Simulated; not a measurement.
The gradient vanishes at this geometry of [Mo(O)F4]+.

```xyz
6

Mo    -0.1508     0.1406    -0.1893
O      1.4055    -0.7784     1.3072
F     -1.2628     0.9190    -1.3636
F     -0.0131     1.4727     0.9870
F      1.0396    -0.5271    -1.3358
F     -1.0184    -1.2267     0.5945
```
Charge +1, spin multiplicity 4.

### Question
A frequency calculation with r2SCAN/def2-TZVP with def2 ECPs, unrestricted as run follows. What does it show?

### Answer
Minimum. Vibrational wavenumbers (cm⁻¹): 66, 118, 145, 156, 188, 196, 228, 275, 762, 768, 800, 807. At this level the state lies 50.3 kcal/mol above the end found at multiplicity 2. At this point <S²> = 3.76. Spin–orbit coupling is left out, which matters for heavy atoms.
